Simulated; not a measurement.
Kinetic energies: the exact non-interacting value of the Kohn-Sham orbitals and orbital-free approximations, in hartree. Species: Yb+ [Xe] 4f14 6s1; Am [Rn] 5f7 7s2; Re [Xe] 4f14 5d5 6s2; Yb [Xe] 4f14 6s2. All-electron calculation, non-relativistic Kohn-Sham, PBE, spin-polarised, spherical densities, point nucleus. Program: a radial shooting solver on a logarithmic mesh with Libxc functionals. Every spin shell is full or empty, so the densities are truly spherical. Functionals are evaluated on that one density, not self-consistently.

functional          Yb+       Am       Re       Yb
exact           13391.4  27694.9  15784.2  13391.6
Thomas-Fermi      12736    26490    15035    12737
von Weizsacker   4966.1   9252.5   5714.9   4966.0
TF + vW           17703    35742    20750    17703
TF + vW/9         13288    27518    15670    13288
TF + vW/5         13730    28340    16178    13730
APBEK             13389    27712    15787    13389
Perdew 92         13289    27520    15671    13289
Thakkar           13283    27470    15659    13284
Pearson           13265    27480    15644    13265
LKT               15627    31830    18355    15627
PG1               15135    30913    17788    15135
DePristo-Kress    13357    27643    15749    13357
Ernzerhof         13319    27570    15704    13319

Timing: 4 timed runs behind this took 0.28 to 0.31 s of wall time each, on one thread (processor not recorded).
